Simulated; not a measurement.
CH3N, SMILES `[CH]N` (charge 0, multiplicity 1).

Cartesian coordinates (Å):
```xyz
5

C      0.7813    -0.5591     0.0207
N     -0.4121    -0.0388     0.0021
H      1.4915     0.2905    -0.0134
H     -0.6397     0.9534    -0.0362
H     -1.2210    -0.6460     0.0269
```
Charge 0, spin multiplicity 1.

Frozen-core energies in 6-31g from the program at a geometry from PBE0-D3(BJ)/def2-TZVP; the HF reference has <S^2> = 0.00 and the T1 diagnostic is 0.019.

| level | energy (Ha) |
|---|---|
| HF | -93.93472 |
| MP2 | -94.11854 |
| CCSD | -94.14132 |

### Question
Estimate the energies of CCSD(T), CCSDT, CCSDT(Q) and CCSDTQ, and give each level's difference from CCSDTQ.

### Answer

```tsv
level	energy (Ha)	difference from CCSDTQ (mHa)
MP2	-94.11854	28.98
CCSD	-94.14132	6.20
CCSD(T)	-94.14658	0.94
CCSDT	-94.14711	0.41
CCSDT(Q)	-94.14756	-0.04
CCSDTQ	-94.14752	0.00
```
